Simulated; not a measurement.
C2H8SiSn can be A, `[SnH3][CH]1C[SiH2]1`, or B, `C1[CH2][SnH2][SiH2]1`.

Calculated with an electronic-structure code (gas phase, PBE0-D4/def2-TZVP geometries, no zero-point term in ΔE). CBS: MP2 limit from def2 TZ/QZ plus the TZ coupled-cluster correction, frozen cores. Functionals use def2-TZVPP. B3LYP here is the variant with VWN-RPA as its local correlation; programs differ in this. Elements past krypton have def2 core potentials. For Sn outer-core shells are correlated without core-valence functions, which leaves a few kJ/mol of doubt a bond.

A:

Z-matrix (Å, degrees):
```
Sn
C 1 2.122
H 1 1.708 2 110.3
H 1 1.712 2 110.8 3 -121.3
H 1 1.710 2 107.7 3 119.8
C 2 1.549 1 119.3 3 -163.0
Si 2 1.846 1 122.0 3 -85.5
H 2 1.087 1 112.4 3 58.8
H 6 1.086 2 117.2 1 2.6
H 6 1.086 2 116.1 1 -134.0
H 7 1.478 2 119.3 1 144.8
H 7 1.478 2 119.3 1 -4.6
```

B:

```xyz
12

C     0.1315   -0.0760   -1.2226
C     0.7281   -1.0051   -0.1433
Sn   -0.4506   -0.3335    1.5772
Si   -0.4291    1.4577   -0.2435
H    -0.7711   -0.5301   -1.6463
H     0.8107    0.1152   -2.0589
H     0.6775   -2.0657   -0.3920
H     1.7714   -0.7548    0.0620
H    -1.8814   -1.2407    1.8120
H     0.3500   -0.1962    3.0813
H     0.6763    2.4396   -0.0535
H    -1.6134    2.1896   -0.7723
```

Problem. Which is lower in electronic energy at CCSD(T)/CBS, and by how much? (Estimate.)

Solution. Computed: B, by 95.1 kJ/mol.

Problem. Give E(B) − E(A) in kJ/mol with B3LYP, HF/def2-TZVPP, PBE-D4, B3LYP-D4, PBE0-D4, CCSD/def2-TZVPP, MP2/def2-TZVPP. (Estimate.)

Solution. The calculation gave: B3LYP -91.2, HF/def2-TZVPP -85.4, PBE-D4 -96.9, B3LYP-D4 -92.8, PBE0-D4 -97.5, CCSD/def2-TZVPP -89.3, MP2/def2-TZVPP -88.9. None reverses the order clearly.

Largest T1 diagnostic: 0.013.

In def2-TZVPP, CCSD(T) changes the Hartree–Fock value by −4.0 kJ/mol (the triples alone add −0.2 kJ/mol) and MP2 changes it by −3.4 kJ/mol.

Wall times of runs on species here (12 atoms): PBE-D4/def2-TZVPP single point (2 runs), 2.9 to 3 s each; PBE0-D4/def2-TZVPP single point (2 runs), 3.4 to 3.5 s each; B3LYP-D4/def2-TZVPP single point (2 runs), 5.5 to 6 s each; PBE0-D4/def2-TZVP relaxation (2 runs), 25 to 28 s each; CCSD(T)/def2-TZVPP single point (2 runs), 3.7 to 4.1 min each. They ran on 4 threads of Arm Neoverse V1. The hosts were shared, and the program was a development build.
